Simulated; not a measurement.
`CBO[SiH2][SiH3]` + `C=CCO` → `CBCO` + `C=CO[SiH2][SiH3]`  (formal exchange of groups at a B–O bond)

Program: an electronic-structure code. Geometries: PBE0-D4/def2-TZVP. ΔE: electronic, gas phase. CCSD(T)/CBS is the MP2 limit (def2-TZVPP, def2-QZVPP) plus CCSD(T) − MP2 in def2-TZVPP, frozen cores. DFT in def2-TZVPP. Each species was taken in one conformer, which may not be the lowest.

```csv
level,ΔE (kcal/mol)
PBE-D4,39.5
BLYP-D4,40.9
PBE0-D4,40.8
BHLYP-D4,43.4
CAM-B3LYP-D4,42.2
BHLYP,42.7
SCS-MP2/def2-TZVPP,44.6
HF/def2-QZVPP,44.1
```

Question: What does CCSD(T)/CBS give? (Best estimate.)

Answer: Computed: +43.8 kcal/mol. The listed levels differ from it by -4.3, -2.9, -3.0, -0.4, -1.6, -1.1, 0.8, 0.3 kcal/mol.

Largest T1 diagnostic among the species: 0.013.

Leaving LDA and LC-ωPBE aside and taking each functional with its dispersion term where it has one, the values spread over 3.9 kcal/mol, from PBE-D4 to BHLYP-D4. From r2SCAN to r2SCAN0 (25 % exact exchange), in def2-TZVPP and without D4, ΔE moves by +0.9 kcal/mol. At CCSD(T), def2-SVP lies +2.6 kcal/mol from the extrapolated value and def2-TZVPP +0.1 kcal/mol.

CCSD(T)/CBS has its own doubt, a few kJ/mol and more with outer-core shells, so smaller differences from it don't rank the levels.

Wall times of runs on species here (10 to 14 atoms): BLYP-D4/def2-TZVPP single point (4 runs), 1.2 to 3.2 s each; PBE0-D4/def2-TZVP vibrational analysis (4 runs), 60 s to 4.1 min each. They ran on 2 to 4 threads of Arm Neoverse V1 or Arm Neoverse V2. The hosts were shared with other jobs. The program was a development build.
